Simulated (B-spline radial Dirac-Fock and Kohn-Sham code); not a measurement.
# Core and valence levels of Ac⁴⁰⁺

System: the Ac⁴⁰⁺ ion, configuration 1s2 2s2 2p6 3s2 3p6 3d10 4s2 4p6 4d10 4f3; nuclear rms radius 5.6697 fm (A = 227).

Input of the calculation (task.json; shells as n, l, electrons):

```json
{"items": [{
  "Z": 89,
  "q": 40,
  "cfg": [[1, 0, 2], [2, 0, 2], [2, 1, 6], [3, 0, 2], [3, 1, 6], [3, 2, 10], [4, 0, 2], [4, 1, 6], [4, 2, 10], [4, 3, 3]],
  "A": 227,
  "rrms": 5.6697,
  "do": ["binding"]
}]}
```

Run with: `python xray_run.py task.json out`

These are calculated numbers from an atomic code on a B-spline grid; the model is Dirac-Fock (average of configuration) total-energy differences with a finite nucleus, the Breit interaction including its frequency dependence, and self-energy and vacuum-polarisation corrections. Correlation energy is missing from these numbers. Energies are counted from the vacuum level.

All terms are in eV, carry their sign (relaxation lowers the binding energy) and add up to the binding energy; ⟨r⟩ is the mean radius of the orbital in the initial state.

```
subshell  −ε (Koopmans)  relaxation    Gaunt  retardation  self-energy  vacuum polarisation  binding energy  ⟨r⟩ (bohr)
       K       109159.9      -75.55  -473.80        45.53      -298.82                71.18        108428.5       0.014
      L1        21651.7      -35.39   -57.59         4.50       -47.77                10.90         21526.3       0.059
      L2        20886.6      -40.86   -96.90         9.64        -3.45                 1.12         20756.2       0.048
      L3        17633.1      -35.53   -62.96        14.63        -4.32                -0.33         17544.6       0.058
      M1         6689.3      -12.27   -11.93         0.94       -11.35                 2.56          6657.2       0.154
      M2         6345.7      -13.47   -19.74         1.66        -1.12                 0.29          6313.3       0.145
      M3         5585.6      -11.40   -12.63         3.03        -1.17                -0.10          5563.4       0.162
      M4         5043.4      -14.08    -8.99         0.84         0.71                -0.11          5021.7       0.140
      M5         4887.9      -13.33    -6.46         0.92         0.31                -0.10          4869.2       0.145
      N1         2774.0       -2.30    -3.51         0.33        -3.37                 0.76          2766.0       0.322
      N2         2618.3       -2.44    -5.63         0.52        -0.32                 0.09          2610.6       0.319
      N3         2393.5       -1.96    -3.54         0.92        -0.34                -0.03          2388.6       0.346
      N4         2143.7       -2.20    -2.34         0.27         0.19                -0.03          2139.6       0.337
      N5         2099.1       -2.02    -1.63         0.30         0.08                -0.03          2095.8       0.345
    N6,7         1805.2       -2.46    -0.34         0.07         0.15                -0.02          1802.6       0.322
```

For the deepest level, K (1s), the Breit terms make up -0.395 % of the binding energy, QED -0.210 % and orbital relaxation -0.070 %.

Spin-orbit splittings: 2p 3211.6 eV, 3p 750.0 eV, 3d 152.5 eV, 4p 222.0 eV, 4d 43.73 eV.

Going to the tabulated ground configuration of the next ion removes an electron from N6,7 (4f), computed at 1802.6 eV. NIST lists 1820 ± 90 eV as the ionisation energy of this species (theoretical), +17.45 eV from the computed value, within the stated uncertainty.
